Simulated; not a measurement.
A set of 12 reactions (group exchange), with CCSD(T)/CBS values in kJ/mol:

```tsv
reaction	ΔE
`[CH3][Ge]([F])([F])[F]` + `C/C(Br)=C\F` → `[CH3][Ge]([F])([F])[Br]` + `C/C(F)=C\F`	21.1
`BOB(N)Cl` + `CSBO` → `BCSBO` + `NB(O)Cl`	88.5
`O[SiH2][SiH](Cl)Cl` + SiH₄ → `O[SiH2][SiH]([SiH3])Cl` + HCl	93.2
`C[Se][SiH3]` + `O=COC(F)(F)F` → `C[Se]C(F)(F)F` + `O=CO[SiH3]`	-31.8
`[SiH3][SiH](S)[AsH2]` + `OCCO` → `O[SiH]([SiH3])S` + `OCC[AsH2]`	-100.9
`[CH3][GeH]([NH2])[F]` + BH₃ → `[BH2][GeH]([CH3])[F]` + NH₃	32.8
`[AlH2][O][SnH2][SiH3]` + CH₄ → `[CH3][SnH2][O][AlH2]` + SiH₄	41.2
`C[SiH2]Cl` + `[OH][AlH][Cl]` → `[OH][Al]([Cl])[SiH2]Cl` + CH₄	-1.7
`[SiH3][CH2][AlH][TeH]` + `OC=S` → `OC(=S)[TeH]` + `[AlH2][CH2][SiH3]`	160.8
`O=C[BH][GeH3]` + `BC` → `B[CH2][GeH3]` + `BC=O`	-5.8
`B[SiH2]O` + `[SiH3][SiH3]` → `B[SiH2][SiH2][SiH3]` + H₂O	59.9
`NB[SiH2]N` + `C=CCBr` → `NBCBr` + `C=C[SiH2]N`	-72.4
```

Gas-phase electronic energies from the program, PBE0-D4/def2-TZVP geometries. CCSD(T)/CBS is the MP2 limit (def2-TZVPP, def2-QZVPP) plus CCSD(T) − MP2 in def2-TZVPP, frozen cores. This one scheme is used for every species. Double bonds are as drawn, so ΔE can hold a change between cis and trans. DFT in def2-TZVPP. B3LYP here is the variant with VWN-RPA as its local correlation; programs differ in this. Elements past krypton have def2 core potentials. For As, Br, Ge, Se, Sn, Te outer-core shells are correlated without core-valence functions, which leaves a few kJ/mol of doubt a bond. Scalar relativity is left out up to krypton. One conformer a species, not always the lowest. Close contacts that the SMILES don't draw, and that count in the energies: S···B 2.14 Å in `BCSBO`.

**Question.** Give the mean, mean absolute and largest difference (level minus CCSD(T)/CBS, kJ/mol) for: r2SCAN-D4, PBE0-D4, B3LYP-D4, ωB97X-V, B2PLYP, PBE, r2SCAN, SCS-MP2/def2-TZVPP, CCSD(T)/def2-TZVPP, HF/def2-QZVPP, SCS-MP2/def2-QZVPP, HF/CBS(def2), MP2/CBS(def2), CCSD/CBS(def2). (An estimate is asked.)

**Answer.** The calculation gave: 
| level | mean | mean absolute | largest |
| --- | --- | --- | --- |
| r2SCAN-D4 | -0.4 | 5.2 | -11.0 |
| PBE0-D4 | -0.9 | 9.7 | 16.4 |
| B3LYP-D4 | 0.3 | 5.1 | -12.1 |
| ωB97X-V | 1.6 | 3.2 | -9.9 |
| B2PLYP | 2.0 | 4.1 | 13.3 |
| PBE | -2.4 | 11.7 | 18.5 |
| r2SCAN | -0.1 | 4.9 | -11.1 |
| SCS-MP2/def2-TZVPP | 2.5 | 6.9 | 15.2 |
| CCSD(T)/def2-TZVPP | 0.7 | 1.8 | 3.6 |
| HF/def2-QZVPP | 10.9 | 16.0 | 47.4 |
| SCS-MP2/def2-QZVPP | 2.3 | 7.1 | 14.0 |
| HF/CBS(def2) | 10.9 | 16.0 | 47.6 |
| MP2/CBS(def2) | 0.3 | 5.6 | 9.9 |
| CCSD/CBS(def2) | 1.5 | 2.4 | 7.4 |

The largest T1 diagnostic in the set is 0.021, for `BC=O` (customary mark 0.02).

CCSD(T)/CBS is a level of theory with its own doubt, and the functionals carry their triple-zeta basis error, so these figures describe this set and don't rank the functionals.

Wall times of runs on species here (2 to 13 atoms): PBE0-D4/def2-TZVPP single point (46 runs), 0.2 to 7 s each on 2 to 4 threads; r2SCAN-D4/def2-TZVPP single point (46 runs), 0.45 to 12 s each on 2 to 4 threads; wB97X-V/def2-TZVPP single point (46 runs), 0.5 to 18 s each on 2 to 4 threads; MP2/def2-QZVPP single point (36 runs), 5.5 to 51 s each on 2 to 4 threads; PBE0-D4/def2-TZVP relaxation (46 runs), 0.65 s to 2 min each on 2 to 4 threads; CCSD(T)/def2-TZVPP single point (46 runs), 0.25 s to 8.4 min each on 2 to 4 threads, plus one NVIDIA H100 GPU for one of the runs. They ran on various AMD EPYC, Arm Neoverse and Intel Xeon processors (where recorded). Some hosts and some GPUs were shared with other jobs. The program was a development build.
